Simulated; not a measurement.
The numbers below are computed, except where a source is named.
Task: All-electron atom: Fm in [Rn] 5f12 7s1 7p1 (not the ground configuration). Level of theory: Dirac Kohn-Sham, PBEsol, spin-unpolarised, spherical densities, finite nucleus; open shells are shared between the two j in proportion to 2j + 1; Fermi nuclear charge, rms radius 5.89 fm (estimated from 0.836 A^(1/3) + 0.57 fm) (a radial shooting solver on a logarithmic mesh with Libxc functionals).

Spin-orbit splittings of the eigenvalues, e(l+1/2) - e(l-1/2), with zeta = 2 splitting/(2l+1) and mean radii in bohr:

| shell | occ. | splitting (eV) | zeta (eV) | <r> j=l-1/2 | <r> j=l+1/2 |
|---|---|---|---|---|---|
| 2p | 6 | 5843 | 3895 | 0.03951 | 0.05089 |
| 3p | 6 | ? | ? | 0.1209 | 0.1412 |
| 3d | 10 | 264.4 | 105.8 | 0.1211 | 0.1270 |
| 4p | 6 | 373.4 | 249.0 | 0.2760 | 0.3148 |
| 4d | 10 | 66.32 | 26.53 | 0.3085 | 0.3196 |
| 4f | 14 | 18.42 | 5.263 | 0.3022 | 0.3075 |
| 5p | 6 | 96.92 | 64.61 | 0.5841 | 0.6658 |
| 5d | 10 | 14.32 | 5.730 | 0.7281 | 0.7561 |
| 5f | 12 | 1.961 | 0.5603 | 1.100 | 1.148 |
| 6p | 6 | 14.66 | 9.774 | 1.401 | 1.690 |
| 7p | 1 | 0.7103 | 0.4735 | 5.056 | 6.109 |

Estimate the 3p splitting.

Result: 1375 eV (zeta = 916.9 eV).

Timing: the run behind this took 0.17 s (wall time) on one thread (processor not recorded).
